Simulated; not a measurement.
A nudged elastic band was laid between two geometries of ClH3Sn + H4Si (10 atoms, charge 0, multiplicity 1).

Computed with an electronic-structure code, RKS PBE-D4/def2-SVP.

| Quantity | Value |
| --- | --- |
| movable images | 7 |
| climbing image | yes |
| spring | 5.0 eV/Å² |
| optimiser | quadratic models (default) |
| start path | through a guess of the saddle point |
| force threshold | 0.03 eV/Å |
| iteration limit | 60 |
| end points | relaxed |

Initial state:

```xyz
10
Properties=species:S:1:pos:R:3
Sn -0.320 -0.640 -0.162
H -0.610 -1.027 1.492
H 1.354 -0.501 -0.544
Cl -1.271 1.519 -0.511
H -1.161 -1.687 -1.242
Si 1.358 2.975 1.432
H 2.494 3.575 2.219
H 1.672 3.077 -0.031
H 0.089 3.707 1.763
H 1.233 1.527 1.825
```

Final state:

```xyz
10
Properties=species:S:1:pos:R:3
Sn 0.243 0.512 -0.614
H -0.005 -0.057 2.883
H 1.412 -0.138 -1.712
Cl -1.479 1.437 -1.989
H -0.517 -0.767 0.270
Si 1.075 2.503 0.806
H 2.235 2.080 1.666
H 1.515 3.598 -0.124
H -0.046 2.992 1.676
H 0.403 0.366 3.379
```

(1) Which bonds break or form, and what moves?

(2) What energy profile does the band end with?

(3) What is the geometry of the highest image?

The band took 26 iterations and roughly 12 core-minutes.

Results:

(1) Bonds broken: Sn1–H2, Si6–H10. Bonds formed: Sn1–Si6, H2–H10. ClH3Sn + H4Si becomes ClH5SiSn + H2.

(2) The run converged. The highest image is number 4 of 0 to 8, 2.41 eV above the first end and 2.49 eV above the last; the last end lies 0.07 eV below the first. Beside the main top the profile has a ripple of under 15 meV (maxima at images 4, 7), which may be a very shallow well or noise. Neighbouring images differ by up to 2.4 eV, so the band resolves the path poorly. A vibrational analysis at the climbing image gives one clearly imaginary mode, 1411i cm⁻¹: a first-order saddle point. The orbitals stay closed-shell, which can raise the energy where a bond breaks towards radicals; this wasn't checked here.

```
image  path coordinate (Å)  energy (eV)  Sn1–H2 (Å)  Si6–H10 (Å)  Sn1–Si6 (Å)
    0                 0.00         0.00        1.72         1.51         4.29
    1                 1.49         0.00        1.72         1.50         4.47
    2                 2.98         0.01        1.72         1.50         4.56
    3                 4.46         0.46        1.73         1.50         3.75
    4                 5.95         2.41        1.98         1.85         2.92
    5                 7.31         0.04        2.79         2.82         2.59
    6                 8.67        -0.07        3.43         3.88         2.58
    7                10.04        -0.07        3.51         3.56         2.58
    8                11.40        -0.07        3.55         3.41         2.58
```

(3) 
```xyz
10
Properties=species:S:1:pos:R:3
Sn 0.027 0.089 -0.068
H 1.026 -0.572 1.514
H 1.240 -0.554 -1.091
Cl -0.895 1.835 -1.555
H -1.425 -0.515 0.607
Si 0.898 2.545 1.247
H 1.711 2.602 2.521
H 1.683 3.180 0.139
H -0.426 3.208 1.482
H 0.998 0.708 1.442
```

Time of the run: 6.4 min on 2 threads of Intel(R) Xeon(R) Platinum 8259CL CPU @ 2.50GHz (Skylake/Cascade Lake) (shared host), peak memory 0.17 GiB.
